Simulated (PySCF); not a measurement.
**Magnetisability: `C[C@H](C#N)O[SiH2]N`, C₃H₈N₂OSi**

Geometry:
```json
{"atom": "C1", "x (Å)": "-1.762", "y (Å)": "-1.170", "z (Å)": "-0.222"}
{"atom": "C2", "x (Å)": "-0.863", "y (Å)": "-0.073", "z (Å)": "0.354"}
{"atom": "C3", "x (Å)": "-1.686", "y (Å)": "0.967", "z (Å)": "0.951"}
{"atom": "N4", "x (Å)": "-2.335", "y (Å)": "1.794", "z (Å)": "1.399"}
{"atom": "O5", "x (Å)": "-0.074", "y (Å)": "0.477", "z (Å)": "-0.665"}
{"atom": "Si6", "x (Å)": "1.467", "y (Å)": "0.987", "z (Å)": "-0.563"}
{"atom": "N7", "x (Å)": "2.400", "y (Å)": "-0.281", "z (Å)": "0.150"}
{"atom": "H8", "x (Å)": "-2.380", "y (Å)": "-1.601", "z (Å)": "0.562"}
{"atom": "H9", "x (Å)": "-2.401", "y (Å)": "-0.750", "z (Å)": "-0.995"}
{"atom": "H10", "x (Å)": "-1.142", "y (Å)": "-1.947", "z (Å)": "-0.663"}
{"atom": "H11", "x (Å)": "-0.224", "y (Å)": "-0.489", "z (Å)": "1.148"}
{"atom": "H12", "x (Å)": "1.651", "y (Å)": "1.288", "z (Å)": "-1.976"}
{"atom": "H13", "x (Å)": "1.655", "y (Å)": "2.108", "z (Å)": "0.354"}
{"atom": "H14", "x (Å)": "2.327", "y (Å)": "-1.208", "z (Å)": "-0.243"}
{"atom": "H15", "x (Å)": "3.361", "y (Å)": "-0.095", "z (Å)": "0.388"}
```

The calculation used PySCF, GIAO HF/pcSseg-1 magnetisability, rotational g tensor and spin-rotation constants, non-relativistic, gas phase. Geometry: GFN2-xTB.

Q: How diamagnetic is it, and how anisotropic?

A: Isotropic -1189 × 10⁻³⁰ J/T², or -71.6 × 10⁻⁶ cm³/mol; principal values -1261, -1187, -1120 × 10⁻³⁰ J/T², anisotropy 122 × 10⁻³⁰ J/T² (root of half the summed squared differences of the principal values). The susceptibility is in cgs units.

Q: Split it along the inertial axes a, b, c into diamagnetic and paramagnetic parts about the centre of mass, with the quadrupole moment.

A: 
```csv
axis,χ (10⁻⁶ cm³/mol),diamagnetic (10⁻⁶ cm³/mol),paramagnetic (10⁻⁶ cm³/mol),summed x² of all electrons (Å²),quadrupole Θ (D Å)
a,-73.2,-444.7,371.5,204.8,+0.44
b,-73.5,-1005.8,932.3,72.5,+1.09
c,-68.2,-1176.5,1108.3,32.3,-1.53
```
Anisotropies 2χaa − χbb − χcc = -4.8 and 2χbb − χaa − χcc = -5.5 × 10⁻⁶ cm³/mol. Θ is traceless in Buckingham's convention.

Q: And the rotational g tensor?

A: 
```csv
axis,rotational constant (GHz),g,nuclear part,electronic part
a,3.6648,-0.0317,0.6079,-0.6395
b,1.2966,-0.0113,0.5566,-0.5679
c,1.1000,-0.0115,0.5612,-0.5727
```
Asymmetric top; isotopes 12C, 1H, 14N, 16O, 28Si; no vibrational averaging.

Run time: the PySCF run behind this (15 atoms in its input) took 18 s on one thread of Arm Neoverse V1, with a peak memory of 0.8 GiB. The host was shared, so the time is rough.
